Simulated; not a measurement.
Dy III, configuration [Xe] 4f10. Method: scalar-relativistic Kohn-Sham, BLYP, spin-polarised, spherical densities, point nucleus; open shells are filled with parallel spins first (spin-orbit coupling, left out, can overturn this in heavy ions); computed with a radial shooting solver on a logarithmic mesh with Libxc functionals.

Unscreened Slater integrals over Kohn-Sham orbitals (hartree). They are taken over the spin-up orbitals. Empty in this configuration: 6s.

F0(4f,4f): 1.1058
F2(4f,4f): 0.51106
F4(4f,4f): 0.31794
F6(4f,4f): 0.22800
F0(4f,5p): 0.70409
F2(4f,5p): 0.24285
G2(4f,5p): 0.13346
G4(4f,5p): 0.10093
F0(4f,5s): 0.79887
G3(4f,5s): 0.15532
F0(4f,6s): 0.34552
G3(4f,6s): 0.014820
F0(5p,5p): 0.58954
F2(5p,5p): 0.31620
F0(5p,5s): 0.63476
G1(5p,5s): 0.42122
F0(5p,6s): 0.32778
G1(5p,6s): 0.028942
F0(5s,5s): 0.69508
F0(5s,6s): 0.33398
G0(5s,6s): 0.015397
F0(6s,6s): 0.26695

Derived for the open shells (J is the average intra-shell exchange parameter used in DFT+U). 4f: F4/F2 = 0.622, F6/F2 = 0.446, J = (286 F2 + 195 F4 + 250 F6)/6435 = 0.04121 hartree.

Cost: the run behind this needed 0.56 s of wall time on one thread (processor not recorded).
